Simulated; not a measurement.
A nudged elastic band was laid between two geometries of CH6GeO + ClH (11 atoms, charge 0, multiplicity 1).

Method: UKS PBE-D4/def2-SVP.

```yaml
movable_images: 7
climbing_image: yes
spring: 5.0 eV/Å²
optimiser: quadratic models (default)
start_path: through a guess of the saddle point
force_threshold: 0.03 eV/Å
iteration_limit: 60
end_points: relaxed
```

Image 0:

```xyz
11
Properties=species:S:1:pos:R:3
Ge -0.432 -0.424 1.385
O 0.678 -0.110 -0.045
C 0.215 -0.497 -1.337
H -1.807 0.231 1.103
H -0.559 -1.967 1.498
H 0.324 0.204 2.570
H 0.779 1.524 -0.059
Cl 0.483 2.838 -0.026
H -0.084 -1.569 -1.361
H -0.645 0.126 -1.673
H 1.048 -0.355 -2.055
```

Image 8:

```xyz
11
Properties=species:S:1:pos:R:3
Ge -0.862 0.298 1.747
O 1.243 -0.168 -0.437
C 0.623 -0.618 -1.626
H -1.945 0.674 2.792
H -1.379 -0.798 0.791
H 0.483 -0.026 2.426
H 1.081 0.796 -0.377
Cl -0.600 2.147 0.565
H 0.713 -1.723 -1.659
H -0.464 -0.366 -1.675
H 1.107 -0.216 -2.547
```

Q: What changes between the two ends?

A: Bonds broken: Ge1–O2, H7–Cl8. Bonds formed: Ge1–Cl8, O2–H7. CH6GeO + ClH becomes CH4O + ClGeH3.

Q: Give the energies along the band, and the barrier.

A: It converged. The highest image is number 4 of 0 to 8, 38.8 kJ/mol above the first end and 73.3 kJ/mol above the last; the last end lies 34.6 kJ/mol below the first. A vibrational analysis at the climbing image gives one clearly imaginary mode, 142i cm⁻¹: a first-order saddle point. The orbitals stay closed-shell, which can raise the energy where a bond breaks towards radicals; this wasn't checked here.

```csv
image,path coordinate (Å),energy (kJ/mol),Ge1–O2 (Å),H7–Cl8 (Å),Ge1–Cl8 (Å)
0,0.00,0.0,1.84,1.35,3.67
1,0.39,1.0,1.84,1.35,3.51
2,0.78,8.7,1.86,1.39,3.19
3,1.18,29.9,1.93,1.54,2.89
4,1.57,38.8,2.05,1.79,2.63
5,2.38,20.1,2.46,2.05,2.33
6,3.18,-18.9,2.96,2.23,2.23
7,3.99,-32.2,3.05,2.40,2.21
8,4.80,-34.6,3.07,2.35,2.21
```

Q: What is the geometry of the highest image?

A: 
```xyz
11
Properties=species:S:1:pos:R:3:forces:R:3
Ge -0.407 -0.027 1.421 0.00 0.00 -0.01
O 0.754 0.029 -0.263 0.00 -0.01 0.01
C 0.254 -0.535 -1.483 0.00 0.00 0.00
H -1.877 0.449 1.368 0.00 0.00 0.00
H -0.467 -1.582 1.179 0.00 0.00 0.00
H 0.425 0.205 2.697 0.00 0.00 0.00
H 0.775 1.086 -0.259 0.00 0.00 0.00
Cl 0.144 2.449 0.722 0.00 0.00 0.00
H -0.103 -1.561 -1.270 0.00 0.00 0.00
H -0.579 0.073 -1.893 0.00 0.00 0.00
H 1.080 -0.586 -2.219 0.00 0.00 0.00
```

Q: What are the harmonic wavenumbers there?

A: 142i, 73, 132, 157, 206, 339, 367, 549, 624, 762, 871, 900, 938, 1023, 1124, 1137, 1279, 1392, 1414, 1428, 1976, 2087, 2138, 2382, 2965, 3065, 3085 cm⁻¹.

Time of the run: 6.7 min on 4 threads of Arm Neoverse N1, on a shared host, peak memory 0.2 GiB.
